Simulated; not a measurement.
Results of a calculation; reference values are marked as such.
The mendelevium ion Md34+, 67 electrons, occupied as [Kr] 4d10 4f14 5s2 5p5 (the NIST ground configuration).

Level of theory: scalar-relativistic Kohn-Sham, BLYP, spin-polarised, spherical densities, finite nucleus; open shells are filled with parallel spins first (spin-orbit coupling, left out, can overturn this in heavy ions); Fermi nuclear charge, rms radius 5.89 fm (estimated from 0.836 A^(1/3) + 0.57 fm) (a radial shooting solver on a logarithmic mesh with Libxc functionals).

Energy parts (eV):
| part | energy |
|---|---|
| total | -954644.44 |
| kinetic | 1176156.41 |
| electron-nucleus | -2390914.50 |
| Hartree | 274214.09 |
| exchange-correlation | -14100.44 |

Orbitals (lengths in bohr, moments of r in powers of bohr; <r^-3> diverges for s and p1/2):
orbital  occ.  eigenvalue (eV)       <r^4>      <r^2>      <r>  <r^-3>
1s up       1        -147304.8   1.170e-07  0.0001987  0.01181       -
1s down     1        -147304.3   1.170e-07  0.0001987  0.01181       -
2s up       1        -29453.05  0.00001523   0.002930  0.04949       -
2s down     1        -29452.81  0.00001523   0.002930  0.04949       -
2p up       3        -23781.05  0.00001544   0.002772  0.04749   71500
2p down     3        -23780.71  0.00001544   0.002772  0.04749   71490
3s up       1        -8430.536   0.0005332    0.01878   0.1279       -
3s down     1        -8430.260   0.0005332    0.01878   0.1279       -
3p up       3        -6887.004   0.0006880    0.02098   0.1344   18060
3p down     3        -6886.710   0.0006880    0.02098   0.1344   18060
3d up       5        -5740.121   0.0005375    0.01761   0.1228    1826
3d down     5        -5739.836   0.0005375    0.01761   0.1228    1826
4s up       1        -2999.788     0.01001    0.08397   0.2729       -
4s down     1        -2999.330     0.01001    0.08396   0.2728       -
4p up       3        -2492.232     0.01443     0.1001   0.2971    5093
4p down     3        -2491.749     0.01442     0.1001   0.2971    5094
4d up       5        -2051.871     0.01714     0.1067   0.3051   482.5
4d down     5        -2051.334     0.01711     0.1067   0.3050   482.7
4f up       7        -1614.131     0.01588    0.09756   0.2910   113.6
4f down     7        -1613.589     0.01583    0.09745   0.2909   113.7
5s up       1        -1404.944      0.1250     0.3039   0.5223       -
5s down     1        -1402.548      0.1249     0.3036   0.5220       -
5p up       3        -1219.352      0.1818     0.3658   0.5723    1666
5p down     2        -1216.725      0.1818     0.3657   0.5721    1669

The highest occupied level is 5p down at -1216.7 eV. The electron density at the nucleus is 1.497e+07 e/bohr^3 (large components only). The density falls to 0.001 e/bohr^3 at r = 1.31 bohr. Spin moment in Bohr magnetons: 1. The spin density at the nucleus is -59.61 e/bohr^3 (1s -26.72, 2s 9.45, 3s 10.46, 4s 4.27, 5s -57.06). For comparison, the ionisation energy in NIST's Atomic Spectra Database is 1210 eV (theoretical). In exact Kohn-Sham theory the highest level is minus the ionisation energy, but local and semilocal functionals leave it too shallow, through self-interaction and a potential that decays too fast; potentials with the right tail come closer. Summed over all electrons, <r^2> = 5.999 bohr^2, which gives a Langevin (diamagnetic) susceptibility term of -4.75 x 10^-6 cm^3/mol.

Cost: the run behind this took 0.26 s of wall time on one thread (processor not recorded).
